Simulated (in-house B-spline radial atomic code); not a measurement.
Inner levels of neptunium as electrons are removed. A shift is the extra binding of the orbital against the neutral atom ([Rn] 5f4 6d1 7s2). Computed with a B-spline radial code for spherical atoms: non-relativistic Hartree-Fock, average of the configuration, point nuclei.

This level leaves out relativity, spin-orbit splitting included, which matters for heavy ions.

```tsv
ion	configuration	shift of 2s (eV)	shift of 3p (eV)	shift of 3d (eV)	radius of 2s (bohr)	radius of 3p (bohr)	radius of 3d (bohr)	Σ<r²> (bohr²)
Np24+	[Xe] 4f14 5d1	585.2	575.19	577.07	0.067981	0.16021	0.13892	9.9769
Np25+	[Xe] 4f14	625.57	614.13	616.26	0.06798	0.16018	0.1389	9.2786
Np26+	[Kr] 4d10 4f14 5s2 5p5	?	?	?	?	?	?	?
Np27+	[Kr] 4d10 4f14 5s2 5p4	710.65	695.87	698.85	0.067975	0.16015	0.13886	8.0487
Np28+	[Kr] 4d10 4f14 5s2 5p3	?	?	?	?	?	?	?
Np29+	[Kr] 4d10 4f14 5s2 5p2	798.14	779.74	783.65	0.06797	0.16012	0.13881	6.8801
Np30+	[Kr] 4d10 4f14 5s2 5p1	842.79	822.47	826.86	0.067967	0.1601	0.13879	6.3173
Np31+	[Kr] 4d10 4f14 5s2	888.02	865.72	870.62	0.067964	0.16009	0.13876	5.7681
Np32+	[Kr] 4d10 4f14 5s1	933.68	909.93	915.28	0.067963	0.16007	0.13874	5.2495
Np33+	[Kr] 4d10 4f14	?	?	?	?	?	?	?
Np34+	[Kr] 4d10 4f13	1055.39	1029.5	1035.63	0.067965	0.15997	0.13864	4.5542
```

Fill in the row of Np26+.

shift of 2s (eV): 667.81; shift of 3p (eV): 654.73; shift of 3d (eV): 657.28; radius of 2s (bohr): 0.067977; radius of 3p (bohr): 0.16017; radius of 3d (bohr): 0.13888; Σ<r²> (bohr²): 8.6556.

Fill in the row of Np28+.

shift of 2s (eV): 754.1; shift of 3p (eV): 737.54; shift of 3d (eV): 740.98; radius of 2s (bohr): 0.067972; radius of 3p (bohr): 0.16014; radius of 3d (bohr): 0.13884; Σ<r²> (bohr²): 7.457.

Fill in the row of Np33+.

shift of 2s (eV): 979.88; shift of 3p (eV): 954.64; shift of 3d (eV): 960.46; radius of 2s (bohr): 0.067963; radius of 3p (bohr): 0.16004; radius of 3d (bohr): 0.13871; Σ<r²> (bohr²): 4.7425.

Timing: 12 timed runs behind this took 0.06 to 0.14 s of wall time each (median 0.08 s), on one thread (processor not recorded).
